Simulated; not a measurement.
Coulomb parameter of the 6d shell of neutral meitnerium in the model configuration [Rn] 5f14 6d8 7s1, as a second difference U = [E(n + 0.25) + E(n - 0.25) - 2 E(n)] / (0.25)^2 with all orbitals relaxed. "Bare": the charge of the atom changes with n. "Screened": the 7s shell takes up the change at fixed total charge, which measures U(6d,6d) + U(7s,7s) - 2 U(6d,7s). All-electron calculation, Dirac Kohn-Sham, PBE, spin-unpolarised, spherical densities, finite nucleus; open shells are shared between the two j in proportion to 2j + 1; Fermi nuclear charge, rms radius 6.02 fm (estimated from 0.836 A^(1/3) + 0.57 fm). Program: a radial shooting solver on a logarithmic mesh with Libxc functionals.

case,configuration,E - E(n) (eV)
start,[Rn] 5f14 6d8 7s1,0.000
bare +0.25,[Rn] 5f14 6d8.25 7s1,-1.048
bare -0.25,[Rn] 5f14 6d7.75 7s1,1.556
screened +0.25,[Rn] 5f14 6d8.25 7s0.75,0.631
screened -0.25,[Rn] 5f14 6d7.75 7s1.25,-0.610

U(bare) = 8.138 eV, U(screened by 7s) = 0.333 eV. The step up makes a negative ion, whose loosely bound charge lowers the bare value.

Timing: 5 timed runs behind this took 0.2 to 0.21 s of wall time each (median 0.2 s), on one thread (processor not recorded).
